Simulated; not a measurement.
Results of a calculation; reference values are marked as such.
The californium ion Cf59+, 39 electrons, occupied as [Kr] 4d3. Code: a radial shooting solver on a logarithmic mesh with Libxc functionals. Model: scalar-relativistic Kohn-Sham, BLYP, spin-polarised, spherical densities, finite nucleus; open shells are filled with parallel spins first (spin-orbit coupling, left out, can overturn this in heavy ions); Fermi nuclear charge, rms radius 5.84 fm (estimated from 0.836 A^(1/3) + 0.57 fm).

Normalised radial functions P(r) = r R(r), r in bohr:

r,3d down
0.0005785,0.0000
0.0008225,0.0001
0.001179,0.0002
0.001676,0.0006
0.002403,0.0014
0.003417,0.0036
0.004897,0.0092
0.006963,0.0228
0.009981,0.0566
0.01419,0.1336
0.02034,0.3063
0.02892,0.6432
0.04146,1.2384
0.05895,2.0379
0.08382,2.7593
0.1201,2.8481
0.1708,2.0188
0.2448,0.8336
0.3482,0.1695
0.499,0.0115
0.7096,0.0002

3d down: eigenvalue -7562.1 eV, 0 radial nodes, <r> = 0.125 bohr, 90 % of the charge inside 0.193 bohr.

Timing: the calculation behind this took 0.19 s of wall time on one thread (processor not recorded).
